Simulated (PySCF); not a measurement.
Computed with PBE0-D3(BJ)/def2-TZVPD (PySCF). All species are isolated molecules in the gas phase. 

Reference species (SMILES): `C#C[B-][SiH3]` (charge -1, multiplicity 3).

```
Item                            Result
-----------------------------  -------
highest occupied spin orbital  0.29 eV
```

Changed species: `[C-]#[N+][B-][SiH3]` (X = isocyano, multiplicity 3; the reference has X = ethynyl, multiplicity 3).

### Question
Give the shifts of the highest occupied spin orbital.

### Answer
the highest occupied spin orbital decreases by 0.21 eV, to 0.08 eV.
